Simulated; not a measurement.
Os+, 75 electrons, occupied as [Xe] 4f14 5d5.75 6s1.25 (fractional occupations, a model configuration). Method: scalar-relativistic Kohn-Sham, PBE, spin-polarised, spherical densities, point nucleus; open shells are filled with parallel spins first (spin-orbit coupling, left out, can overturn this in heavy ions); computed with a radial shooting solver on a logarithmic mesh with Libxc functionals.

Local quantities along the radius. ELF = 1/(1 + alpha^2) is the electron localisation function; alpha = (tau - tau_W)/tau_unif compares the Pauli kinetic energy density with that of the uniform gas (summed over spins); 4 pi r^2 rho is in e/bohr. tau is taken from the large components.

r (bohr)    ELF    alpha  4 pi r^2 rho
0.001236  0.999  0.02415         11.96
0.001701  0.999  0.02692         18.95
0.002324  0.999  0.03141         28.93
0.003176  0.998  0.03898         42.64
0.004338  0.997  0.05234         59.94
0.005927  0.994  0.07781         79.01
0.008097  0.983   0.1314         95.71
0.01115   0.936   0.2624         104.3
0.01523   0.748   0.5810         101.3
0.02081   0.419    1.178         93.45
0.02843   0.349    1.367         97.50
0.03884   0.587   0.8387         121.4
0.05306   0.743   0.5888         140.9
0.07307   0.566   0.8759         125.7
0.09983   0.346    1.374         108.8
0.1364    0.614   0.7927         126.4
0.1863    0.688   0.6740         115.4
0.2545    0.290    1.564         71.97
0.3477    0.543   0.9172         76.89
0.4789    0.701   0.6525         72.40
0.6542    0.420    1.175         37.18
0.8938    0.406    1.211         20.49
1.221     0.620   0.7834         13.27
1.668     0.486    1.029         6.385
2.297     0.367    1.313         2.595
3.138     0.328    1.432        0.8996
4.288     0.168    2.227        0.1841
5.858     0.025    6.285       0.01641
8.002     0.001    39.68     0.0004434

On this mesh the ELF has minima near r = 0.024, 0.100, 0.25, 0.76 bohr, which separate the shells, and maxima near 0.053 (0.74), 0.16 (0.72), 0.48 (0.70), 1.2 (0.62).

The calculation behind this took 0.47 s of wall time on one thread of Arm Neoverse N1. The host was shared with other jobs.
